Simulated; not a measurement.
The astatine ion At+, 84 electrons, occupied as [Hg] 6p4 (the NIST ground configuration). Method: Dirac Kohn-Sham, PBE, spin-unpolarised, spherical densities, finite nucleus; open shells are shared between the two j in proportion to 2j + 1; Fermi nuclear charge, rms radius 5.5391 fm; computed with a radial shooting solver on a logarithmic mesh with Libxc functionals.

Unscreened Slater integrals over Kohn-Sham orbitals (cm^-1). Large and small components are both included.

integral          value
F0(6p3/2,6p3/2)   77153
F2(6p3/2,6p3/2)   41804
F0(6p3/2,6p1/2)   81584
G2(6p3/2,6p1/2)   42570
F0(6p3/2,6s1/2)   86630
G1(6p3/2,6s1/2)   50596
F0(6p3/2,5d5/2)   95612
F2(6p3/2,5d5/2)   29111
G1(6p3/2,5d5/2)  9675.6
G3(6p3/2,5d5/2)  8637.5
F0(6p1/2,6p1/2)   87182
F0(6p1/2,6s1/2)   93794
G1(6p1/2,6s1/2)   62774
F0(6p1/2,5d5/2)  106360
G3(6p1/2,5d5/2)   13394
F0(6s1/2,6s1/2)  102620
F0(6s1/2,5d5/2)  121370
G2(6s1/2,5d5/2)   24355
F0(5d5/2,5d5/2)  173930
F2(5d5/2,5d5/2)   91545
F4(5d5/2,5d5/2)   61580

Time and hardware: the run behind this needed 0.23 s of wall time on one thread (processor not recorded).
